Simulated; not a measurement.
Relaxation of [germanium monoxide]+ (multiplicity 4). Method: r2SCAN/def2-TZVP, unrestricted.

Input:
```yaml
crystal:
  periodic: [false, false, false]
  atoms:
    - { symbol: Ge, position_ang: [0.8056, -0.0088, 0.0385] }
    - { symbol: O, position_ang: [-0.8056, 0.0088, -0.0385] }
basis:
  gaussian: { orbitals: def2-TZVP }
hamiltonian:
  xc: r2scan
total_charge: 1
magnetization:
  spin_polarized: true
  initial_magnetization: 3
relax:
  f_tol: 0.004
  max_steps: 150
  escape_saddle: false
```

Output:

```
[...]
integrals: 0.02 GiB planned
509 factors; their error is unknown
mean field: 0.21 GiB planned
mean field evaluation 1: about -58536.3042 eV, gradient 5.9e1 eV
mean field evaluation 2: about -58434.3366 eV, gradient 1.3e2 eV
mean field evaluation 4: about -58548.6132 eV, gradient 1.1e1 eV
mean field evaluation 8: about -58549.0313 eV, gradient 6.0e-2 eV
mean field evaluation 16: about -58549.1845 eV, gradient 5.3e0 eV
mean field evaluation 32: about -58549.0214 eV, gradient 5.0e-4 eV
mean field evaluation 64: about -58549.3910 eV, gradient 6.0e-6 eV
mean field -58549.39096543 eV, -2151.6504317768 hartree, gradient 1.5e-5 eV, S^2 3.758228; 7 other end points of the search recorded, 0 dependent functions left out
the calculation of the forces begins
reference -58549.39097423 eV, -2151.6504321002 hartree; 21, 18 occupied and 58, 61 virtual orbitals, 509 factors
relax step   1: F+E_penalty+E_count = -58549.39096543 eV  Δ(F+E_penalty+E_count) = +0.000e0 eV  max|allowed force component| = 7.928e0 eV/Å  Δτ_max = 0.0000 Å  (287 SCF iters, accepted)
these checks for a lower state are left out or cut short: starts, cluster_reference, orbital_swaps, neighbouring_geometries, increment
integrals: 0.02 GiB planned
509 factors; their error is unknown
mean field: 0.21 GiB planned
mean field evaluation 96: about -58549.9322 eV, gradient 3.3e-5 eV
mean field -58549.93217430 eV, -2151.6703208362 hartree, gradient 3.3e-5 eV, S^2 3.760901; 1 other end points of the search recorded, 0 dependent functions left out
the calculation of the forces begins
reference -58549.93218306 eV, -2151.6703211579 hartree; 21, 18 occupied and 58, 61 virtual orbitals, 509 factors
relax step   2: F+E_penalty+E_count = -58549.93217430 eV  Δ(F+E_penalty+E_count) = -5.412e-1 eV  max|allowed force component| = 3.689e0 eV/Å  Δτ_max = 0.0481 Å  (44 SCF iters, accepted)
these checks for a lower state are left out or cut short: starts, cluster_reference, orbital_swaps, neighbouring_geometries, increment
integrals: 0.02 GiB planned
509 factors; their error is unknown
mean field: 0.21 GiB planned
mean field -58550.16445816 eV, -2151.6788571104 hartree, gradient 3.1e-5 eV, S^2 3.764562; 0 other end points of the search recorded, 0 dependent functions left out
the calculation of the forces begins
reference -58550.16446690 eV, -2151.6788574317 hartree; 21, 18 occupied and 58, 61 virtual orbitals, 509 factors
relax step   3: F+E_penalty+E_count = -58550.16445816 eV  Δ(F+E_penalty+E_count) = -2.323e-1 eV  max|allowed force component| = 1.218e0 eV/Å  Δτ_max = 0.0499 Å  (61 SCF iters, accepted)
these checks for a lower state are left out or cut short: starts, cluster_reference, orbital_swaps, neighbouring_geometries, increment
integrals: 0.02 GiB planned
509 factors; their error is unknown
mean field: 0.21 GiB planned
mean field -58550.21725875 eV, -2151.6807974963 hartree, gradient 2.4e-5 eV, S^2 3.767871; 0 other end points of the search recorded, 0 dependent functions left out
the calculation of the forces begins
reference -58550.21726751 eV, -2151.6807978184 hartree; 21, 18 occupied and 58, 61 virtual orbitals, 509 factors
relax step   4: F+E_penalty+E_count = -58550.21725875 eV  Δ(F+E_penalty+E_count) = -5.280e-2 eV  max|allowed force component| = 4.504e-2 eV/Å  Δτ_max = 0.0473 Å  (54 SCF iters, accepted)
these checks for a lower state are left out or cut short: starts, cluster_reference, orbital_swaps, neighbouring_geometries, increment
integrals: 0.02 GiB planned
509 factors; their error is unknown
mean field: 0.21 GiB planned
mean field evaluation 128: about -58550.2174 eV, gradient 2.0e-5 eV
mean field -58550.21738553 eV, -2151.6808021556 hartree, gradient 5.9e-6 eV, S^2 3.768026; 0 other end points of the search recorded, 0 dependent functions left out
the calculation of the forces begins
reference -58550.21739430 eV, -2151.6808024778 hartree; 21, 18 occupied and 58, 61 virtual orbitals, 509 factors
relax step   5: F+E_penalty+E_count = -58550.21738553 eV  Δ(F+E_penalty+E_count) = -1.268e-4 eV  max|allowed force component| = 2.979e-3 eV/Å  Δτ_max = 0.0027 Å  (76 SCF iters, accepted)
integrals: 0.02 GiB planned
509 factors; their error is unknown
mean field: 0.21 GiB planned
mean field evaluation 160: about -58549.6949 eV, gradient 2.9e-3 eV
mean field evaluation 192: about -58549.6948 eV, gradient 1.3e-1 eV
mean field evaluation 224: about -58549.6756 eV, gradient 1.4e0 eV
mean field evaluation 256: about -58549.9448 eV, gradient 4.8e-1 eV
mean field -58550.21738553 eV, -2151.6808021556 hartree, gradient 6.1e-6 eV, S^2 3.768026; 12 other end points of the search recorded, 0 dependent functions left out
the calculation of the forces begins
reference -58550.21739430 eV, -2151.6808024778 hartree; 21, 18 occupied and 58, 61 virtual orbitals, 509 factors
Total energy: -58550.21739430 eV, -2151.6808024778 hartree
Atom 0 at     0.953376    -0.010414     0.045562 Å, force     0.002979    -0.000033     0.000142 eV/Å
Atom 1 at    -0.953376     0.010414    -0.045562 Å, force    -0.002979     0.000033    -0.000142 eV/Å
Dipole moment:     0.248815    -0.002718     0.011891 e Å
```

Vibrations at the relaxed geometry, end of the output:

```
the calculation of the forces begins
reference -58550.21731503 eV, -2151.6807995648 hartree; 21, 18 occupied and 58, 61 virtual orbitals, 509 factors
these checks for a lower state are left out or cut short: stability, starts, cluster_reference, orbital_swaps, neighbouring_geometries, increment
integrals: 0.02 GiB planned
509 factors; their error is unknown
mean field: 0.21 GiB planned
mean field evaluation 192: about -58550.2173 eV, gradient 8.5e-2 eV
mean field -58550.21732317 eV, -2151.6807998638 hartree, gradient 3.1e-6 eV, S^2 3.768098; 0 other end points of the search recorded, 0 dependent functions left out
the calculation of the forces begins
reference -58550.21733181 eV, -2151.6808001811 hartree; 21, 18 occupied and 58, 61 virtual orbitals, 509 factors
Total energy: -58550.21734753 eV, -2151.6808007589 hartree
Atom 0 at     0.953376    -0.010414     0.045562 Å, force     0.003274    -0.000036     0.000156 eV/Å
Atom 1 at    -0.953376     0.010414    -0.045562 Å, force    -0.003274     0.000036    -0.000156 eV/Å
Dipole moment:     0.248821    -0.002718     0.011891 e Å
Vibrations: 400.00 cm⁻¹, zero-point energy 0.024797 eV
```

Outcome: the intended bonds are there; minimum. At this level the state lies 81.1 kcal/mol above the end found at multiplicity 2. <S²> = 3.77. Bonds are judged by distance (1.2 times the sum of covalent radii, 1.32 for bridging hydrogen, 1.5 where pieces are held stiffly; atoms across a flat four-ring of two O, N, S or halogen bridges, and doubly bridged s-block atoms, are not joined).
